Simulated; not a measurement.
**Relative stability**

The two ends of one reaction step of CH$_{6}$GaNS, closed shell (PBE0-D4/def2-TZVP).

A:

```csv
atom,x (Å),y (Å),z (Å)
Ga1,-0.4813,-0.6324,1.6667
N2,-0.3024,0.5720,-0.1079
C3,0.4540,-0.0647,-1.1932
S4,0.8568,0.2390,2.9520
H5,0.2326,1.3333,0.3056
H6,-1.5351,-1.6805,1.2125
H7,-1.1779,0.9528,-0.4526
H8,1.4079,-0.4118,-0.7949
H9,0.6468,0.6187,-2.0230
H10,-0.1014,-0.9262,-1.5651
```

B:

```xyz
10
angstrom
Ga -0.8521 -0.3106 1.3117
N -0.7009 -0.2196 -0.4922
C 0.4269 0.1702 -1.3010
S 0.8814 0.2266 2.5634
H 1.6894 0.5203 1.5315
H -2.1821 -0.7611 1.9751
H -1.5123 -0.4674 -1.0360
H 1.2822 0.4119 -0.6662
H 0.2183 1.0598 -1.9079
H 0.7493 -0.6298 -1.9782
```

Computed with an electronic-structure code (basis: def2-TZVPP); correlated methods freeze the cores. Filled d shells of the heavier atoms are correlated. The def2 sets are not built for correlating such inner shells, so the correlated values are less sure here. B3LYP uses VWN-RPA correlation.

**Question.** Which structure is lower at CCSD(T), and by how much? (To be estimated.)

**Answer.** The calculation gives: B, by 6.06 kcal/mol (electronic energy, against the other). By their contacts, A is CH₆GaNS ([CH3][NH2][GaH][S]) and B is CH₆GaNS ([CH3][NH][GaH][SH]).

All methods give the same order:

| method | E(B) − E(A) (kcal/mol) |
| --- | --- |
| SPW92 | -5.09 |
| PBE-D4 | -4.15 |
| BLYP-D4 | -4.14 |
| r2SCAN-D4 | -4.75 |
| B97M-V | -4.35 |
| PBE0-D4 | -5.17 |
| B3LYP-D4 | -5.11 |
| r2SCAN0-D4 | -5.35 |
| BHLYP-D4 | -6.28 |
| CAM-B3LYP-D4 | -7.10 |
| wB97X-V | -7.61 |
| wB97M-V | -6.07 |
| B2PLYP | -5.36 |
| PBE-QIDH | -6.05 |
| RPA on PBE | -6.21 |
| HF | -6.91 |
| MP2 | -6.05 |
| CCSD | -6.91 |
| CCSD(T) | -6.06 |

No T1 diagnostic of these runs exceeds 0.015.

Labels in which every atom is bracketed show which atoms are joined, not bond orders.

For scale, one of the runs: CCSD(T)/def2-TZVPP, 236 basis functions, launched by `dft run in.yaml --threads 4 --pin off --events-out ev --progress --plain --max-ram 9574MiB`. Time: 2.5 min of wall clock on 4 CPU threads of an Arm Neoverse V1; the host was shared. Peak host memory: 4.2 GiB.
